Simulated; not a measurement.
The gradient vanishes at this geometry of ZrBr4.

```xyz
5

Zr     0.0000     0.0000     0.0000
Br     2.5221     0.0000     0.0000
Br     0.0000     2.5221     0.0000
Br    -2.5221     0.0000     0.0000
Br     0.0000    -2.5221     0.0000
```
Charge 0, spin multiplicity 1.

### Question
Minimum or saddle, according to PBE0-D3(BJ)/def2-TZVP with def2 ECPs, restricted as run?

### Answer
First-order saddle, 66i cm⁻¹. Harmonic wavenumbers (cm⁻¹): 66i, 37, 89, 89, 110, 192, 226, 303, 303. The lowest imaginary mode moves mainly Br2, Br3, Br4, Br5. Stepping along it and relaxing lowers the energy by 48.3 kcal/mol: the bonds are kept, in a shape that is tetrahedral (that point against this one: Br–Zr 2.47 against 2.52 Å; sorted bond angles differing by up to 71°), and the point group is then Td (minimum). The finite-difference Hessian keeps the D3 coordination weights fixed.
